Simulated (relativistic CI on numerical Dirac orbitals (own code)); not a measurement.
Radial Dirac CI calculation of Cu¹²⁺.

Command:

```sh
python run_levels.py task.json out
```

Input:

```
atom Cu  Z=29  charge=12  electrons=17
nucleus A=63  rms_radius_fm=3.8823
hamiltonian dirac-coulomb  breit=on  qed=on  c_scale=0.8
orbitals kli  potential=per-configuration
slater_scale 1
correlation none
mixing on
grid step=0.0125 r_max=7.9
scf mixing=0.4 start=green max_iterations=30 tolerance=2e-08 node_fill=0.01
configurations
  [Ne] 3s2 3p5
  [Ne] 3s 3p6
  [Ne] 3s2 3p4 3d
  [Ne] 3s2 3p3 3d2
  [Ne] 3s 3p5 3d
end
```

Output:

```
SCF 1: [Ne] 3s2 3p5
 iter      energy (Ha)   residual   last orbital (Ha)
    1     -1582.853467   3.00e+00    -22.06366
    2     -1595.783491   1.62e+00    -18.32771
    3     -1601.046441   5.78e-02    -14.75699
    4     -1601.044787   2.60e-02    -14.84435
    5     -1601.047983   7.78e-04    -14.76386
    6     -1601.048008   2.84e-04    -14.76302
    7     -1601.048023   1.47e-05    -14.76221
    8     -1601.048022   5.63e-07    -14.76227
    9     -1601.048022   1.04e-07    -14.76227
   10     -1601.048022   5.86e-10    -14.76226
SCF 2: [Ne] 3s 3p6
 iter      energy (Ha)   residual   last orbital (Ha)
    1     -1580.274015   3.03e+00    -22.06366
    2     -1593.597693   1.63e+00    -18.26702
    3     -1598.964916   6.06e-02    -14.65975
    4     -1598.964334   2.58e-02    -14.75172
    5     -1598.967400   8.90e-04    -14.66932
    6     -1598.967425   3.48e-04    -14.66825
    7     -1598.967442   1.51e-05    -14.66724
    8     -1598.967441   2.05e-07    -14.66731
    9     -1598.967441   1.28e-07    -14.66731
   10     -1598.967441   2.49e-10    -14.66731
SCF 3: [Ne] 3s2 3p4 3d
 iter      energy (Ha)   residual   last orbital (Ha)
    1     -1579.607033   3.02e+00    -20.13785
    2     -1593.082159   1.62e+00    -16.00169
    3     -1598.484142   6.39e-02    -12.26839
    4     -1598.484879   3.10e-02    -12.36408
    5     -1598.488490   5.31e-04    -12.27234
    6     -1598.488496   2.23e-04    -12.27109
    7     -1598.488504   6.27e-06    -12.27018
    8     -1598.488505   1.67e-07    -12.27018
      ... 13 steps not shown
SCF 5: [Ne] 3s 3p5 3d
 iter      energy (Ha)   residual   last orbital (Ha)
    1     -1577.155137   3.03e+00    -20.13785
    2     -1591.020052   1.63e+00    -15.99362
    3     -1596.519138   5.98e-02    -12.29694
    4     -1596.519159   3.70e-02    -12.39101
    5     -1596.523743   5.94e-04    -12.29204
    6     -1596.523752   3.52e-04    -12.29110
    7     -1596.523760   2.12e-05    -12.28970
    8     -1596.523761   2.01e-07    -12.28965
    9     -1596.523761   1.81e-07    -12.28965
   10     -1596.523761   1.26e-09    -12.28965
orbital energies (Ha): 1s -341.6795  2s -54.0846  2p1/2 -49.2194  2p3/2 -48.0170  3s -16.5524  3p1/2 -14.9799  3p3/2 -14.7623
configuration averages (Ha): Dirac-Coulomb, Breit, QED
  3s2 3p5                      -1601.048022    1.060565    0.504972
  3s 3p6                       -1598.967441    1.062111    0.500377
  3s2 3p4 3d                   -1598.488505    1.051987    0.504903
  3s2 3p3 3d2                  -1595.846240    1.043648    0.504835
  3s 3p5 3d                    -1596.523761    1.053499    0.500317
levels: no., configuration, term, J, E (cm-1), weight
   1 3s2 3p5                2P*  3/2              0.0  0.97
   2 3s2 3p5                2P*  1/2          45135.2  0.97
   3 3s 3p6                 2S   1/2         412580.4  0.71
   4 3s2 3p4 3d             4D   5/2         518251.5  0.86
   5 3s2 3p4 3d             4D   7/2         520521.7  0.89
   6 3s2 3p4 3d             4D   3/2         520977.2  0.82
   7 3s2 3p4 3d             4D   1/2         527062.5  0.80
   8 3s2 3p4 3d             4F   9/2         550797.8  0.87
   9 3s2 3p4 3d             4F   7/2         561798.4  0.56
  10 3s2 3p4 3d             2P   1/2         566450.9  0.77
  11 3s2 3p4 3d             2D   3/2         573778.4  0.41
  12 3s2 3p4 3d             4F   5/2         577871.4  0.91
  13 3s2 3p4 3d             4P   1/2         579548.6  0.91
  14 3s2 3p4 3d             2P   3/2         582100.6  0.32
lowest total energy -1599.737633 Ha
end: converged
```

Against the reference input this run has: speed of light × 0.8, node fill of the KLI weights 0.01, iteration limit 30. The reference run ends at -1591.615617 Ha with Breit and QED terms. With a changed speed of light or nuclear radius the levels are not those of the real ion, and the QED model is not rescaled.
